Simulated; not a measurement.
Fractional charge and spin in the 6p shell of americium: the spin-up occupation runs from 2 to 3 and the spin-down occupation from 2 to 3; the fullest corner is Am, [Hg] 5f(up 3.5, down 3.5) 7s2 6p(up 3, down 3). All-electron calculation, scalar-relativistic Kohn-Sham, PBEsol, spin-polarised, spherical densities, finite nucleus; Fermi nuclear charge, rms radius of each element as measured or else 0.836 A^(1/3) + 0.57 fm. Program: a radial shooting solver on a logarithmic mesh with Libxc functionals. Energy (eV) above the fullest corner. The planes named below are the two flat planes that join the four corners, with an edge along up + down = one added electron.

down \ up       2     2.5       3
2          65.363  45.058  27.374
2.5        45.058  27.546  12.526
3          27.374  12.526   0.000

Corners above the fullest one (they belong to Am+ and the next ion): (up 3, down 2) 27.374 eV, (up 2, down 3) 27.374 eV, (up 2, down 2) 65.363 eV. With half an added electron in each spin the energy lies 0.173 eV from the planes, and with half an added electron in spin up alone -1.311 eV. The planes are only a guide here: the flat-plane condition holds for ground states with one frontier orbital, while this shell lies below other occupied shells, so the corners above the fullest one are inner-hole states and not the ground states of those ions.

Timing: 6 timed runs behind this needed 0.74 to 0.8 s of wall time each (median 0.77 s), on one thread (processor not recorded).
